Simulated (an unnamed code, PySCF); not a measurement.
Input for PySCF:
```python
from pyscf import gto, scf, cc

mol = gto.M(
    atom='''
C    -2.44274558   -1.08809767    0.03961529
O    -1.06054902   -0.77186697   -0.02059282
Si   -0.01313020    0.39409487    0.04503691
C    -0.26510611    2.22953289    0.26665799
O     1.48864637   -0.00330412   -0.09535812
C     2.39692074   -1.07912590   -0.27804020
H    -3.01003715   -0.46201065   -0.64712299
H    -2.54392873   -2.13406261   -0.24756349
H    -2.80999092   -0.95053070    1.05582965
H     0.08715848    2.78198290   -0.60481628
H    -1.31341876    2.48184224    0.42192258
H     0.30129935    2.60198311    1.12054823
H     3.10954147   -1.05419355    0.54588751
H     2.92172128   -0.91769704   -1.21926212
H     1.88228444   -2.03712884   -0.29773090
''',
    basis='sto-3g',
    charge=1,
    verbose=4,
)

mf = scf.RHF(mol)
mf.kernel()

mycc = cc.CCSD(mf, frozen=10)
mycc.kernel()
et = mycc.ccsd_t()
print('E(CCSD(T)) = %.10f' % (mycc.e_tot + et))
```

Question: Convert this to an input for the unnamed code.

Answer: One answer among several that fit: 
Unnamed-code input:
```yaml
crystal:
  periodic: [false, false, false]
  atoms:
    - {symbol: C, position_ang: [-2.44274558, -1.08809767, 0.03961529]}
    - {symbol: O, position_ang: [-1.06054902, -0.77186697, -0.02059282]}
    - {symbol: Si, position_ang: [-0.01313020, 0.39409487, 0.04503691]}
    - {symbol: C, position_ang: [-0.26510611, 2.22953289, 0.26665799]}
    - {symbol: O, position_ang: [1.48864637, -0.00330412, -0.09535812]}
    - {symbol: C, position_ang: [2.39692074, -1.07912590, -0.27804020]}
    - {symbol: H, position_ang: [-3.01003715, -0.46201065, -0.64712299]}
    - {symbol: H, position_ang: [-2.54392873, -2.13406261, -0.24756349]}
    - {symbol: H, position_ang: [-2.80999092, -0.95053070, 1.05582965]}
    - {symbol: H, position_ang: [0.08715848, 2.78198290, -0.60481628]}
    - {symbol: H, position_ang: [-1.31341876, 2.48184224, 0.42192258]}
    - {symbol: H, position_ang: [0.30129935, 2.60198311, 1.12054823]}
    - {symbol: H, position_ang: [3.10954147, -1.05419355, 0.54588751]}
    - {symbol: H, position_ang: [2.92172128, -0.91769704, -1.21926212]}
    - {symbol: H, position_ang: [1.88228444, -2.03712884, -0.29773090]}
basis:
  gaussian:
    orbitals: STO-3G
total_charge: 1
magnetization: {spin_polarized: false}
correlation: {method: ccsd_t, electrons: outside_noble_gas}
accuracy: high
```

Both were run: PySCF gave -550.979449 Eh and the unnamed code -550.979449 Eh, 0.000 mEh apart.
